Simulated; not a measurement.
Results of a calculation; reference values are marked as such.
All-electron atom: the francium ion Fr3+ in [Hg] 6p(up 2, down 2) (spins set by hand, not the high-spin state).

Level of theory: scalar-relativistic Kohn-Sham, SCAN, spin-polarised, spherical densities, finite nucleus; meta-GGA in the generalised Kohn-Sham scheme; Fermi nuclear charge, rms radius 5.6951 fm (a radial shooting solver on a logarithmic mesh with Libxc functionals).

Energy parts (eV):
total: -659875.73
kinetic: 759115.95
electron-nucleus: -1654623.01
Hartree: 247291.71
exchange-correlation: -11660.37

Orbitals (lengths in bohr, moments of r in powers of bohr; r(90%) holds 90 % of the orbital's charge):
\begin{tabular}{lrrrrr}
orbital & occ. & eigenvalue (eV) & <r^2> & <r^4> & r(90%) \\ \hline
1s & 2 & -101452.3 & 0.0003057 & 2.626e-07 & 0.0273 \\
2s & 2 & -18616.68 & 0.004596 & 0.00003688 & 0.0969 \\
2p & 6 & -15742.89 & 0.004005 & 0.00003196 & 0.0934 \\
3s & 2 & -4628.388 & 0.02944 & 0.001307 & 0.235 \\
3p & 6 & -3814.522 & 0.03100 & 0.001506 & 0.244 \\
3d & 10 & -3043.995 & 0.02578 & 0.001162 & 0.230 \\
4s & 2 & -1148.766 & 0.1381 & 0.02735 & 0.500 \\
4p & 6 & -881.2518 & 0.1594 & 0.03720 & 0.542 \\
4d & 10 & -589.8101 & 0.1763 & 0.04832 & 0.580 \\
4f & 14 & -274.6803 & 0.1864 & 0.06431 & 0.621 \\
5s & 2 & -253.1584 & 0.6305 & 0.5619 & 1.06 \\
5p & 6 & -174.3086 & 0.8052 & 0.9381 & 1.21 \\
5d & 10 & -86.3785 & 1.208 & 2.276 & 1.51 \\
6s & 2 & -55.1748 & 3.300 & 15.57 & 2.45 \\
6p & 4 & -37.1647 & 4.777 & 32.96 & 2.96 \\
\end{tabular}

The highest occupied level is 6p at -37.165 eV. The electron density at the nucleus is 4.457e+06 e/bohr^3 (large components only).

The run behind this took 0.26 s (wall time) on one thread (processor not recorded).
